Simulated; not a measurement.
Input:

Input:
```yaml
crystal:
  periodic: [false, false, false]
  atoms:
    - {symbol: C, position_ang: [-0.94901568, -1.01257508, -0.70983657]}
    - {symbol: C, position_ang: [0.24450480, -0.15921795, -0.50834521]}
    - {symbol: C, position_ang: [1.47745255, -0.93710708, -0.00339696]}
    - {symbol: C, position_ang: [-0.01269762, 1.02923577, 0.39617433]}
    - {symbol: O, position_ang: [-1.07127765, 1.32092208, 0.88490891]}
    - {symbol: H, position_ang: [-1.91551138, -0.69633897, -0.34811773]}
    - {symbol: H, position_ang: [-0.86170769, -1.94172886, -1.25473583]}
    - {symbol: H, position_ang: [0.54655876, 0.30012272, -1.46861752]}
    - {symbol: H, position_ang: [1.74151269, -1.72302001, -0.71078265]}
    - {symbol: H, position_ang: [2.34084479, -0.27775317, 0.10752371]}
    - {symbol: H, position_ang: [1.26900241, -1.40259850, 0.96069998]}
    - {symbol: H, position_ang: [0.88805747, 1.65192600, 0.58718537]}
basis:
  gaussian:
    orbitals: def2-SVP
hamiltonian:
  xc: {name: PBE0}
magnetization: {spin_polarized: true, initial_magnetization: 1}
```

Q: What final total energy does it print?

A: -231.34475 Eh (PBE0/def2-SVP). The basis has 105 functions.

It need not be the lowest isomer of its formula.
